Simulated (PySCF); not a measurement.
The vertical singlet excitations below were computed for one of the candidates. Method: PySCF, TDDFT wB97X-D/def2-SVPD, vertical, gas phase, core orbitals frozen in the response. Geometries: PBE0-D3(BJ)/def2-SVP, one conformer each.

```json
{"state": "S1", "E (eV)": "6.20", "f": "0.0080", "main configurations (H = HOMO, L = LUMO)": "H→L (75%), H→L+2 (12%)"}
{"state": "S2", "E (eV)": "6.69", "f": "0.056", "main configurations (H = HOMO, L = LUMO)": "H→L+1 (79%)"}
{"state": "S3", "E (eV)": "7.11", "f": "0.045", "main configurations (H = HOMO, L = LUMO)": "H→L+2 (72%), H→L (9%)"}
{"state": "S4", "E (eV)": "7.50", "f": "0.029", "main configurations (H = HOMO, L = LUMO)": "H→L+3 (42%), H→L+4 (22%), H→L+5 (19%)"}
{"state": "S5", "E (eV)": "7.87", "f": "0.015", "main configurations (H = HOMO, L = LUMO)": "H→L+6 (72%), H→L+3 (10%)"}
{"state": "S6", "E (eV)": "7.90", "f": "0.028", "main configurations (H = HOMO, L = LUMO)": "H→L+4 (30%), H→L+3 (25%), H→L+6 (10%)"}
{"state": "S7", "E (eV)": "8.01", "f": "0.025", "main configurations (H = HOMO, L = LUMO)": "H-1→L (57%), H-1→L+1 (16%)"}
{"state": "S8", "E (eV)": "8.09", "f": "0.096", "main configurations (H = HOMO, L = LUMO)": "H→L+5 (54%), H→L+7 (15%), H→L+4 (9%)"}
{"state": "S9", "E (eV)": "8.38", "f": "0.061", "main configurations (H = HOMO, L = LUMO)": "H→L+7 (51%), H→L+4 (16%)"}
{"state": "S10", "E (eV)": "8.69", "f": "0.030", "main configurations (H = HOMO, L = LUMO)": "H→L+10 (42%), H→L+9 (27%)"}
```

Question: Which candidate is it?
A. `N(C)([Si@@H](O)C)C`
B. `CC(C)O[SiH2]N`
C. `CN[SiH](O)O`

Answer: A. Its S1, at 6.20 eV, is the lowest among the candidates; the nearest of the others has S1 at 6.67 eV. S1 is HOMO→LUMO (75%), HOMO→LUMO+2 (12%). Löwdin shares by element: HOMO nitrogen 54%, carbon 18% or more, silicon 7% (atoms not listed hold the other 21%); LUMO silicon 23%, oxygen 18%, hydrogen 11% or more, carbon 8% or more (atoms not listed hold the other 39%). At the same level the other candidates give, for their lowest levels:
- `CN[SiH](O)O`: 6.67 eV (f 0.011); 7.25 eV (f 0.026); 7.57 eV (f 0.052); 7.88 eV (f 0.013); 8.26 eV (f 0.028); T1 6.51 eV; HOMO -8.95, LUMO 1.94 eV
- `CC(C)O[SiH2]N`: 6.99 eV (f 0.051); 7.80 eV (f 0.031); 7.97 eV (f 0.006); 8.30 eV (f 0.000); 8.45 eV (f 0.038); T1 6.71 eV; HOMO -9.50, LUMO 2.14 eV

Conformer computed: `[CH3:1][N:2]([CH3:3])[Si@H:4]([CH3:5])[OH:6]`: C1–N2–Si4–C5 -20°, H–O6–Si4–N2 51°.
Triplets come from the Tamm–Dancoff approximation.

Timing: 3 timed runs behind this (TDDFT wB97X-D/def2-SVPD; inputs of 12 to 17 atoms) took 39 s to 7.5 min of wall time each, on one thread of Arm Neoverse N1 (where recorded). Some hosts were shared with other jobs.
